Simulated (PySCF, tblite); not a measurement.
Rigid-rotor lines calculated for a species of formula C4H7O2P (commonest isotopes; wB97X-D/def2-SVPD in PySCF (dipole) on a GFN2-xTB geometry, gas phase), labelled J(Ka,Kc):

| transition | MHz |
| --- | --- |
| 2(0,2) ← 1(0,1) | 6081.8 |
| 2(1,2) ← 1(1,1) | 6028.5 |
| 1(1,1) ← 0(0,0) | 5270.9 |
| 2(1,1) ← 1(1,0) | 6137.0 |
| 1(0,1) ← 0(0,0) | 3041.4 |

**Question.** Find the rotational constants.

**Answer.** 1(0,1) ← 0(0,0) is B + C, 2(1,1) ← 1(1,0) is 3B + C and 2(1,2) ← 1(1,1) is B + 3C, so B − C is half the difference of the last two, 54.2 MHz. 1(1,1) ← 0(0,0) is A + C. A = 3777.3, B = 1547.8, C = 1493.5 MHz.

**Question.** What moments of inertia, asymmetry and inertial defect follow?

**Answer.** I = 505379 MHz·u·Å² over each constant: Ia = 133.79, Ib = 326.51, Ic = 338.37 u·Å²; κ = (2B − A − C)/(A − C) = -0.952 (near-prolate asymmetric top); Δ = Ic − Ia − Ib = -121.93 u·Å².

**Question.** Which dipole components do these lines need?

**Answer.** μa and μb (a-type: ΔKa even, ΔKc odd; b-type: both odd). The calculation gives |μa| = 2.17 D, |μb| = 1.20 D, |μc| = 0.22 D.

**Question.** Where do these fall, and of which type are they? 4(3,1) ← 3(2,1); 3(2,2) ← 2(2,1); 4(1,3) ← 4(1,4); 2(2,0) ← 1(1,0); 4(1,3) ← 3(1,2); 3(3,1) ← 2(2,1); 2(1,1) ← 2(0,2); 4(4,1) ← 3(3,0); 1(1,0) ← 0(0,0); 3(3,0) ← 3(2,1); 3(2,1) ← 2(1,2); 1(1,1) ← 1(0,1); 3(3,0) ← 2(2,0); 3(2,1) ← 2(1,1).

**Answer.** 
```
     transition    MHz  type  branch
4(1,3) ← 4(1,4)    543     a       Q
1(1,1) ← 1(0,1)   2229     c       Q
2(1,1) ← 2(0,2)   2339     b       Q
1(1,0) ← 0(0,0)   5325     c       R
3(2,2) ← 2(2,1)   9124     a       R
3(3,0) ← 3(2,1)  11279     b       Q
4(1,3) ← 3(1,2)  12272     a       R
2(2,0) ← 1(1,0)  12826     c       R
3(2,1) ← 2(1,1)  15817     c       R
3(2,1) ← 2(1,2)  15980     b       R
3(3,0) ← 2(2,0)  20407     c       R
3(3,1) ← 2(2,1)  20408     c       R
4(3,1) ← 3(2,1)  23446     c       R
4(4,1) ← 3(3,0)  27962     b       R
```

**Question.** Which structure gave them?

**Answer.** `C#CC[P@@](C)(=O)O`, point group C1. Three constants can't fix a structure by themselves; this is the one that was computed:
```xyz
14
C4H7O2P angstrom
C      2.145   -0.160    1.475
C      1.675    0.313    0.481
C      1.059    0.862   -0.697
P     -0.698    0.315   -0.837
C     -1.488    0.736    0.755
O     -1.382    0.774   -2.053
O     -0.606   -1.296   -0.785
H      2.576   -0.571    2.339
H      1.576    0.530   -1.602
H      1.067    1.954   -0.672
H     -1.464    1.814    0.890
H     -2.522    0.402    0.717
H     -0.964    0.245    1.568
H     -0.976   -1.638   -1.601
```

The values belong to one conformer (point group C1) with, in the numbering `[CH:1]#[C:2][CH2:3][P@@:4]([CH3:5])(=[O:6])[OH:7]`, C2–C3–P4–C5 53°, C3–P4–O7–H -120°. Its GFN2-xTB frequencies are all real (lowest 52 cm⁻¹). These are rigid-rotor constants of the computed structure; measured ground-state constants (B0) also hold zero-point vibration. A rigid rotor knows nothing of internal rotation, which can split or shift real lines.

Wall times with 14 atoms in the input: TDDFT wB97X-D/def2-SVPD in PySCF, 35 s on one thread of Arm Neoverse V2. Each time covers all that its run computed. The hosts were shared, so the times are rough.
